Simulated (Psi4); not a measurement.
HO4S, quartet, at a GFN2-xTB geometry of the parent state (a state made from the parent by changing its charge; the spin is typed, not shown lowest).

Psi4 was given this input:
```
memory 2 GB

molecule mol {
0 4
O     1.389920   -0.281761   -0.581483
S    -0.134456    0.024009    0.020263
O     0.121200   -0.014390    1.458586
O    -0.970632   -1.053488   -0.469618
O    -0.493940    1.335434   -0.483789
H     1.778901   -0.270498    0.286219
}

set {
  basis sto-3g
  reference uks
}

energy('pbe0')
print_variables()
```

**Question.** What total energy does Psi4 1.11 with PBE0/STO-3G give?

**Answer.** -689.9249 Eh

**Question.** What dipole moment does PBE0/STO-3G give?

**Answer.** 1.59 D

**Question.** Give the <S^2> at the level PBE0/STO-3G.

**Answer.** 3.760

**Question.** What number of basis functions does PBE0/STO-3G give?

**Answer.** 30

**Question.** Predict the nuclear repulsion energy from PBE0/STO-3G.

**Answer.** 277.0386 Eh

These values belong to the state on which the SCF converged, which isn't shown to be the lowest.
